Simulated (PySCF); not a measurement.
C3H7F3Si2.
Numbering: `[F:1][C:2]([F:3])([F:4])[SiH:5]1[CH2:6][SiH2:7][CH2:8]1` (hydrogens: H9 on Si5; H10, H11 on C6; H12, H13 on Si7; H14, H15 on C8)

Computed with PySCF at PBE0/pcSseg-1 and B3LYP/def2-SVPD, non-relativistic, on one gas-phase PBE0-D3(BJ)/def2-SVP geometry that isn't relaxed in the solvent. The solvent is an IEF-PCM continuum (cavity from Bondi-type radii × 1.2). Only the electrostatic response of the medium enters.

Gas phase at PBE0/pcSseg-1: HOMO -8.17 eV, LUMO -0.09 eV, dipole 2.49 D.

What does the continuum do to the energy, the frontier levels and the dipole at PBE0/pcSseg-1 in chloroform and acetone?

| solvent | ε | E(solvent) − E(gas) (kJ/mol) | polarisation term (kJ/mol) | distortion of the solute (kJ/mol) | HOMO (eV) | LUMO (eV) | dipole (D) |
| --- | --- | --- | --- | --- | --- | --- | --- |
| chloroform | 4.711 | -7.58 | -8.22 | 0.64 | -7.97 | 0.10 | 2.88 |
| acetone | 20.49 | -10.00 | -11.17 | 1.17 | -7.93 | 0.14 | 3.02 |

Polarisation term: ½ Σ q·V over the induced surface charges. Distortion: the rise of the solute's own energy as its density leaves the gas-phase optimum. From chloroform to acetone the lowering changes by a factor 1.32, Onsager's factor (ε − 1)/(2ε + 1) by 1.30 and ε itself by 4.3.

Which radius a makes the point-dipole formula ΔE = −[(ε − 1)/(2ε + 1)]·μ²/a³ give the value in acetone, with the gas-phase dipole?

μ = 0.978 au and |ΔE| = 0.00381 Eh give a = 2.59 Å; the farthest nucleus lies 3.16 Å from the centroid of the nuclei, so such a sphere wouldn't even hold the nuclei. The formula assumes a rigid point dipole at the centre of a sphere.

Which Hirshfeld charges (PBE0/pcSseg-1) respond most in acetone (means over atoms taken as equivalent)?

```json
{"atoms": "H11/H15", "environment": "methylene hydrogen", "gas (e)": "+0.045", "solvent (e)": "+0.052", "change": "+0.007"}
{"atoms": "F1/F3/F4", "environment": "fluorine of a CF3 group", "gas (e)": "-0.099", "solvent (e)": "-0.105", "change": "-0.006"}
{"atoms": "H13", "environment": "Si–H hydrogen", "gas (e)": "-0.072", "solvent (e)": "-0.078", "change": "-0.006"}
{"atoms": "Si5", "environment": "SiH silicon", "gas (e)": "+0.341", "solvent (e)": "+0.344", "change": "+0.003"}
{"atoms": "H9", "environment": "Si–H hydrogen", "gas (e)": "-0.068", "solvent (e)": "-0.065", "change": "+0.003"}
{"atoms": "C6/C8", "environment": "sp3 carbon bound to silicon", "gas (e)": "-0.254", "solvent (e)": "-0.253", "change": "+0.001"}
```

Which Mayer bond orders change most in acetone?

```
   bond  length (Å)    gas  solvent  change
 C2–Si5       1.931  0.804    0.792  -0.012
 C8–Si5       1.890  0.933    0.940  +0.007
  F1–C2       1.342  0.972    0.966  -0.006
  C2–F3       1.342  0.971    0.965  -0.006
Si7–H13       1.491  0.953    0.947  -0.006
 Si5–C6       1.890  0.935    0.941  +0.006
  C2–F4       1.348  0.927    0.923  -0.004
 C6–Si7       1.912  0.902    0.906  +0.004
```

Gas phase at B3LYP/def2-SVPD: HOMO -7.96 eV, LUMO -0.46 eV, dipole 2.62 D.

What does the continuum do to the energy, the frontier levels and the dipole at B3LYP/def2-SVPD in acetone?

| solvent | ε | E(solvent) − E(gas) (kJ/mol) | polarisation term (kJ/mol) | distortion of the solute (kJ/mol) | HOMO (eV) | LUMO (eV) | dipole (D) |
| --- | --- | --- | --- | --- | --- | --- | --- |
| acetone | 20.49 | -10.34 | -11.83 | 1.49 | -7.69 | -0.22 | 3.24 |

How does the static polarisability (B3LYP/def2-SVPD, frozen core, with the continuum's full static response) change?

```tsv
medium	isotropic (au)	principal values (au)	⟨r²⟩ of the electrons (bohr²)
gas	88.8	80.8, 83.0, 102.7	1354.1
acetone	119.2	108.6, 112.6, 136.6	1354.2
```

The isotropic value in acetone is 1.34 times the gas-phase one; no cavity-field correction is applied. ⟨r²⟩ is taken about the centre of nuclear charge.

Conformer computed: `[F:1][C:2]([F:3])([F:4])[SiH:5]1[CH2:6][SiH2:7][CH2:8]1`: F1–C2–Si5–C6 -72°.

Wall time of the runs with 15 atoms in the input: PBE0/pcSseg-1 NMR shielding (3 runs), 23 s each; TDDFT B3LYP/def2-SVPD (2 runs), 42 s to 5.1 min each. They ran on one thread of Arm Neoverse V2. The times give a sense of scale, and aren't a controlled comparison. The hosts were shared with other jobs.
